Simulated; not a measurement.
Reactions of `[NH2][Hf]([NH2])([F])[Cl]`.

Calculated with an electronic-structure code (gas phase, PBE0-D4/def2-TZVP geometries, no zero-point term in ΔE). CCSD(T)/CBS is the MP2 limit (def2-TZVPP, def2-QZVPP) plus CCSD(T) − MP2 in def2-TZVPP, frozen cores. This one scheme is used for every species. Functionals use def2-TZVPP. Elements past krypton have def2 core potentials. For Br, Ga, Hf outer-core shells are correlated without core-valence functions, which leaves a few kJ/mol of doubt a bond. Scalar relativity is left out up to krypton. Each species was taken in one conformer, which may not be the lowest.

```tsv
reaction	ωB97X-V (kJ/mol)	HF/CBS(def2) (kJ/mol)	MP2/CBS(def2) (kJ/mol)	ωB97M-V (kJ/mol)
`[NH2][Hf]([NH2])([F])[Cl]` + dimethylamine → `C[N](C)[Hf]([NH2])([NH2])[F]` + HCl	108	135	100	107
`[NH2][Hf]([NH2])([F])[Cl]` + NH₃ → `[NH2][Hf]([NH2])([NH2])[F]` + HCl	109	120	109	108
`[NH2][Hf]([NH2])([F])[Cl]` + H–F → `[NH2][Hf]([F])([F])[Cl]` + NH₃	-121	-125	-106	-118
`[NH2][Hf]([NH2])([F])[Cl]` + `[F][Ga]([Cl])[Cl]` → `[NH2][Hf]([NH2])([F])[F]` + gallium trichloride	-48	-41	-44	-48
`[NH2][Hf]([NH2])([F])[Cl]` + H–F → `[NH2][Hf]([NH2])([F])[F]` + HCl	-18	-12	-1	-15
`[NH2][Hf]([NH2])([F])[Cl]` + `NBCBr` → `[NH2][Hf]([F])([Cl])[Br]` + `NBCN`	-50	-67	-47	-49
`[NH2][Hf]([NH2])([F])[Cl]` + HCl → `[NH2][Hf]([NH2])([Cl])[Cl]` + H–F	20	14	1	17
`[NH2][Hf]([NH2])([F])[Cl]` + H₂O → `[NH2][Hf]([NH2])([OH])[Cl]` + H–F	52	53	42	51
`[NH2][Hf]([NH2])([F])[Cl]` + HCl → `[NH2][Hf]([F])([Cl])[Cl]` + NH₃	-99	-108	-101	-99
`[NH2][Hf]([NH2])([F])[Cl]` + `OBCCl` → `[NH2][Hf]([F])([Cl])[Cl]` + `NCBO`	-82	-87	-79	-81
```

Question: Give the CCSD(T)/CBS values in the same order. (An estimate is asked.)

Answer: The calculation gave: 100, 106, -109, -46, -7, -47, 8, 45, -98, -78 kJ/mol.

Largest T1 diagnostic: 0.015, for `[NH2][Hf]([NH2])([F])[F]`.

Wall times of runs on species here (2 to 17 atoms): PBE0-D4/def2-TZVPP single point (20 runs), 0.15 to 5.5 s each on 2 to 4 threads, plus one NVIDIA H100 GPU for one of the runs; PBE0-D4/def2-TZVP vibrational analysis (18 runs), 0.8 s to 5.2 min each on 2 to 4 threads. They ran on various AMD EPYC, Arm Neoverse and Intel Xeon processors (where recorded). Some hosts and some GPUs were shared, so the times are rough. The program was a development build.
